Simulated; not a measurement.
Input (wB97X/def2-TZVPD):

Input:
```yaml
crystal:
  periodic: [false, false, false]
  atoms:
    - {symbol: Ta, position_ang: [0.00000000, 0.00000000, 0.00000000]}
    - {symbol: F, position_ang: [0.00000000, 0.00000000, 1.89161714]}
    - {symbol: F, position_ang: [-0.00000000, -0.00000000, -1.89161714]}
basis:
  gaussian:
    orbitals: def2-TZVPD
hamiltonian:
  xc: {name: wB97X}
magnetization: {spin_polarized: true, initial_magnetization: 3}
```

Output:

```
Functional definition: wB97X
integrals: 0.06 GiB planned
778 factors; their error is unknown
integrals: 0.09 GiB planned
193 factors; integrals over basis functions are off by at most 5.2e-5 eV
mean field: 0.66 GiB planned
mean field evaluation 1: about -6984.0427 eV, gradient 3.4e1 eV
mean field evaluation 2: about -6980.8650 eV, gradient 5.1e1 eV
mean field evaluation 4: about -6987.8950 eV, gradient 7.3e-1 eV
mean field evaluation 8: about -6987.8946 eV, gradient 2.4e-2 eV
mean field evaluation 16: about -6987.8946 eV, gradient 4.3e-5 eV
mean field -6987.89462704 eV, -256.8003909788 hartree, gradient 4.2e-5 eV, S^2 3.752176; 1 other end points of the search recorded, 0 dependent functions left out
reference -6987.89460155 eV, -256.8003900420 hartree; 17, 14 occupied and 106, 109 virtual orbitals, 778 factors
Total energy: -6987.89460155 eV, -256.8003900420 hartree
```

The spin state was set by rule; other spins were not relaxed.
